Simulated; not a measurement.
Cost and result up the ladder for Nb(vinyl)4 (C8H12Nb) (21 atoms). The state is a doublet with charge 0. Geometry: PBE0-D4/def2-SVP.

```
atom   x (Å)   y (Å)   z (Å)
 Nb1  -0.046  -0.019   0.014
  C2   0.722  -1.873  -0.617
  C3   1.772  -2.457  -0.006
  H4   0.263  -2.403  -1.469
  H5   2.284  -1.996   0.849
  H6   2.173  -3.431  -0.319
  C7   0.332   0.257   2.060
  C8   0.627  -0.700   2.963
  H9   0.236   1.293   2.431
 H10   0.739  -1.754   2.682
 H11   0.777  -0.479   4.028
 C12  -2.119   0.054  -0.337
 C13  -2.645   0.548  -1.476
 H14  -2.815  -0.341   0.422
 H15  -2.020   0.960  -2.279
 H16  -3.727   0.578  -1.664
 C17   0.919   1.512  -1.050
 C18   0.342   2.629  -1.536
 H19   2.007   1.395  -1.199
 H20  -0.732   2.827  -1.428
 H21   0.911   3.402  -2.070
```

The program on 4 threads of Arm Neoverse V2 on a shared host. Times are rough, and most runs start from the orbitals of an earlier one. PBE0-D4/def2-TZVP serves as the yardstick here, not as an exact answer. Differences are given only for rows in sets of like size (and for xTB, whose basis is part of the method), since another set adds its own error. Binding counts from free atoms at the same level (Nb sextet, C triplet, H doublet; other spins of the atoms weren't run), without zero-point energy or a counterpoise term.

In the def2 sets Nb takes a core potential; there is no spin–orbit coupling.

Run but left out: MP2/def2-SVP (⟨S²⟩ 1.31, where a pure state has 0.75).

```
                         level  functions  wall time  binding energy per atom (eV)  difference from PBE0-D4/def2-TZVP (eV)
               PBE-D4/def2-SVP        203        6 s                          4.48                                       –
PBE-D4/def2-TZVP (with forces)        360       15 s                          4.44                                    0.11
              PBE0-D4/def2-SVP        203       16 s                          4.37                                       –
           r2SCAN-D4/def2-TZVP        360       28 s                          4.32                                   -0.01
             PBE0-D4/def2-TZVP        360       43 s                          4.33                                    0.00
          r2SCANh-D4/def2-TZVP        360       48 s                          4.29                                   -0.05
            BHLYP-D4/def2-TZVP        360    2.1 min                          4.17                                   -0.16
```
